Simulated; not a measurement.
BeF (SMILES [Be][F]), doublet, geometry from GFN2-xTB (such geometries of metal compounds can be far from the true shape) (the spin is typed, not shown lowest); SVWN5/def2-SVP.

Starting point, a job that works:

Input for the program:
Input:
```yaml
crystal:
  periodic: [false, false, false]
  atoms:
    - {symbol: Be, position_ang: [-0.00000000, -0.00000000, -0.96726424]}
    - {symbol: F, position_ang: [0.00000000, 0.00000000, 0.42989522]}
basis:
  gaussian:
    orbitals: def2-SVP
hamiltonian:
  xc: {name: SVWN5}
magnetization: {spin_polarized: true, initial_magnetization: 1}
```

It converges to -113.65815 Eh.

Edit:
```diff
   atoms:
-    - {symbol: Be, position_ang: [-0.00000000, -0.00000000, -0.96726424]}
+    - {symbol: Be, position: [-0.00000000, -0.00000000, -0.96726424]}
```

Question: Predict the outcome of the edited job.

Answer: position was typed without its unit. The program stops before any SCF cycle: `Error: invalid value for 'crystal.atoms': an atom of a molecule in open space has symbol and position_ang alone`.

Edit:
```diff
 magnetization: {spin_polarized: true, initial_magnetization: 1}
+kpoints:
+  mp_grid: {grid: [1, 1, 1]}
```

Question: Predict the outcome of the edited job.

Answer: A plane-wave key was typed in a Gaussian-basis run. The program stops before any SCF cycle: `Error: invalid value for 'basis.gaussian': such a run doesn't read kpoints; remove what it names`.

Edit:
```diff
 magnetization: {spin_polarized: true, initial_magnetization: 1}
+accuracy: tight
```

Question: Predict the outcome of the edited job.

Answer: accuracy has a value that isn't offered. The program stops before any SCF cycle: `Error: YAML parse error: error: line 12 column 1: unknown variant 'tight', expected one of low, medium, high`.

Edit:
```diff
   xc: {name: SVWN5}
-magnetization: {spin_polarized: true, initial_magnetization: 1}
```

Question: Predict the outcome of the edited job.

Answer: The magnetization block was left out for an open shell. The run ends without an error, but with the result of another method (restricted open-shell): -113.65784 Eh against -113.65815 Eh for the correct input (0.195 kcal/mol).
